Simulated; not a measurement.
Reactions of `O[SiH2]O`.

Program: an electronic-structure code. Geometries: PBE0-D4/def2-TZVP. ΔE: electronic, gas phase. CCSD(T)/CBS adds triple-zeta CCSD(T) − MP2 to the extrapolated MP2 energy (def2 sets, frozen cores). This one scheme is used for every species, atoms too. Open shells (•) are unrestricted, without spin–orbit coupling. Spin–orbit coupling would lower the free atoms: a little for O, Si. Scalar relativity is left out up to krypton. One conformer a species, not always the lowest.

Problem. Order these by ΔE at CCSD(T)/CBS, lowest first. (An estimate is asked.)
A. `O[SiH2]O` + `[NH2][ZnH]` → `O[SiH2][NH][ZnH]` + H₂O
B. `O[SiH2]O` + `FBS` → `O[SiH2]SBF` + H₂O
C. `O[SiH2]O` + `F[Si](S)(Cl)Cl` → `O[SiH2]S[Si](F)(Cl)Cl` + H₂O
D. `O[SiH2]O` → 4 H• + 2 O• + Si•
E. `O[SiH2]O` → H• + `O[SiH]O`•
F. `O[SiH2]O` + `[CH3]`• → `[O][SiH2]O`• + CH₄

Solution. A (+4.4 kcal/mol), C (+7.3 kcal/mol), B (+10.6 kcal/mol), F (+15.0 kcal/mol), E (+101.1 kcal/mol), D (+610.6 kcal/mol).

Largest T1 diagnostic: 0.019, for `[O][SiH2]O`•.

Wall times of runs on species here: PBE0-D4/def2-TZVP vibrational analysis (8 runs), 0.8 s to 2.3 min each. They ran on 2 to 4 threads of Arm Neoverse V1 (where recorded). Some shared hosts; development build.
